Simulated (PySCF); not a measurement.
**Rf⁹²⁺ (rutherfordium, charge +92): Hartree-Fock from Schrödinger to Dirac-Coulomb-Breit**

Occupied: 1s1/2, 2s1/2, 2p1/2, 2p3/2, 3s1/2. Hartree-Fock calculated with PySCF 2.14 in an uncontracted even-tempered set (16 s from 19 bohr⁻², ratio 2.7; 14 p from 23 bohr⁻², ratio 2.7), Gaussian nucleus throughout. NR is non-relativistic, sf-X2C the spin-free one-electron X2C Hamiltonian, X2C adds the bare one-electron spin-orbit term, X2C-SNSO screens it by Boettger's factors, DC is four-component Dirac-Coulomb, and the Gaunt and Breit terms are added at first order (total energies over the DC spinors, levels after relaxing the spinors in that mean field). QED terms are absent. Levels marked empty are virtual spinors of this ion; the basis has s and p functions only, so 3d, which can lie below the n = 4 levels, is absent.

```
   level (eV)         NR     sf-X2C        X2C   X2C-SNSO
        1s1/2  -139929.7  -168110.0  -167970.6  -167977.0
        2s1/2   -32396.5   -40847.8   -40812.2   -40813.8
        2p1/2   -31828.0   -34332.5   -40096.0   -39932.9
        2p3/2   -31828.0   -34332.5   -32548.1   -32579.1
        3s1/2   -13786.6   -16470.9   -16464.4   -16464.7
3p1/2 (empty)   -13448.0   -14476.7   -16042.2   -15999.3
3p3/2 (empty)   -13448.0   -14476.7   -13972.5   -13981.3
4s1/2 (empty)    -7518.3    -8595.4    -8592.9    -8593.0
```

Where do the four-component calculations put these levels?

1s1/2: DC -168302.4, DC+Gaunt -167529.4, DC+Breit -167577.3; 2s1/2: DC -40874.2, DC+Gaunt -40775.9, DC+Breit -40784.7; 2p1/2: DC -40000.2, DC+Gaunt -39834.1, DC+Breit -39846.8; 2p3/2: DC -32611.2, DC+Gaunt -32519.7, DC+Breit -32533.3; 3s1/2: DC -16479.5, DC+Gaunt -16452.6, DC+Breit -16456.0; 3p1/2 (empty): DC -16017.4, DC+Gaunt -15974.9, DC+Breit -15979.6; 3p3/2 (empty): DC -13988.6, DC+Gaunt -13964.5, DC+Breit -13969.4; 4s1/2 (empty): DC -8598.5, DC+Gaunt -8588.6, DC+Breit -8590.1 (eV).

```json
{"Hamiltonian": "NR", "E (hartree)": "-21752.0255", "E − E(DC) (hartree)": "3872.9772", "CPU seconds": "0.43"}
{"Hamiltonian": "sf-X2C", "E (hartree)": "-25442.1421", "E − E(DC) (hartree)": "182.8605", "CPU seconds": "0.32"}
{"Hamiltonian": "X2C", "E (hartree)": "-25608.2811", "E − E(DC) (hartree)": "16.7215", "CPU seconds": "0.3"}
{"Hamiltonian": "X2C-SNSO", "E (hartree)": "-25600.6269", "E − E(DC) (hartree)": "24.3758", "CPU seconds": "0.3"}
{"Hamiltonian": "DC", "E (hartree)": "-25625.0027", "E − E(DC) (hartree)": "0.0000", "CPU seconds": "12"}
{"Hamiltonian": "DC+Gaunt", "E (hartree)": "-25577.1906", "E − E(DC) (hartree)": "47.8120", "CPU seconds": "20"}
{"Hamiltonian": "DC+Breit", "E (hartree)": "-25581.1119", "E − E(DC) (hartree)": "43.8908", "CPU seconds": "69"}
```

Weight of the small component: 1s1/2 0.171, 2s1/2 0.0422, 2p1/2 0.0423, 2p3/2 0.0340, 3s1/2 0.0166, 3p1/2 0.0165, 3p3/2 0.0142, 4s1/2 0.00817.

Koopmans' value for the highest occupied level at DC+Breit: 16456.0 eV, against an ionisation energy of 16400 ± 400 eV (theoretical estimate listed by NIST; NIST Atomic Spectra Database, ionization energies); the former lacks relaxation, correlation, QED and recoil.

The whole ladder took 110 s of wall time on 1 thread of Intel(R) Xeon(R) Platinum 8375C CPU @ 2.90GHz (shared host), launched as `OMP_NUM_THREADS=1 python relrun2.py TASK.json OUT` (a driver that calls PySCF for each Hamiltonian).

Dirac-Coulomb iterations, started from the X2C spinors:

```
with_ssss True, with_gaunt False, with_breit False
light speed = 137.03599967994
init E= -25244.0286023991
cycle= 1 E= -25624.9885172439  delta_E= -381  |g|= 10.8  |ddm|= 0.392
cycle= 2 E= -25625.0026493336  delta_E= -0.0141  |g|= 0.133  |ddm|= 0.0194
cycle= 3 E= -25625.0026574792  delta_E= -8.15e-06  |g|= 0.00267  |ddm|= 0.000671
cycle= 4 E= -25625.0026574829  delta_E= -3.76e-09  |g|= 1.86e-05  |ddm|= 1.21e-05
```
